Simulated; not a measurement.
Start from `CC(C)(O)F` and change one atom or group to get `CC(O)(F)[SiH2]F`.

PBE0-D4/def2-TZVP geometries, multiplicity 1. Each molecule was computed in one conformer, which needn't be the lowest.

| property | `CC(C)(O)F` |
| --- | --- |
| LUMO energy (B3LYP/def2-TZVPP) / eV | 0.54 |
| size of the dipole moment (PBE/def2-TZVPP) / D | 1.80 |
| HOMO–LUMO gap (ωB97M-V/def2-TZVPP) / eV | 13.57 |
| LUMO energy (ωB97M-V/def2-TZVPP) / eV | 2.32 |
| LUMO energy (PBE0/def2-TZVPP) / eV | 0.91 |
| size of the dipole moment (B3LYP/def2-TZVPP) / D | 1.92 |

Question: Give the same properties after the change, and the shifts. (An estimate is asked.)

Answer: Computed: 
| property | `CC(O)(F)[SiH2]F` | shift |
| --- | --- | --- |
| LUMO energy (B3LYP/def2-TZVPP) / eV | -0.13 | -0.67 |
| size of the dipole moment (PBE/def2-TZVPP) / D | 1.80 | 0.00 |
| HOMO–LUMO gap (ωB97M-V/def2-TZVPP) / eV | 12.66 | -0.91 |
| LUMO energy (ωB97M-V/def2-TZVPP) / eV | 1.84 | -0.48 |
| LUMO energy (PBE0/def2-TZVPP) / eV | 0.13 | -0.78 |
| size of the dipole moment (B3LYP/def2-TZVPP) / D | 1.80 | -0.12 |

With PBE0 the HOMO rises by 0.25 eV and the LUMO falls by 0.78 eV, so the gap narrows by about 1.03 eV. PBE moves the HOMO by 0.01 eV and ωB97M-V by 0.42 eV. Dipoles are sizes alone; their direction can turn.

B3LYP here is the variant with VWN-RPA as its local correlation; programs differ in this.

Positive LUMOs are unbound, so they and the gaps depend on the basis.

Wall-clock times of runs on species here (12 atoms): PBE0-D4/def2-TZVPP single point (2 runs), 2.7 to 3.1 s each; B97M-V/def2-TZVPP single point, 9 s; wB97M-V/def2-TZVPP single point (2 runs), 11 to 14 s each; PBE0-D4/def2-TZVP relaxation (2 runs), 33 to 49 s each; PBE0-D4/def2-TZVP vibrational analysis, 2.4 min. They ran on 4 threads of Arm Neoverse V1 or Arm Neoverse V2. The hosts were shared, and the program was a development build.
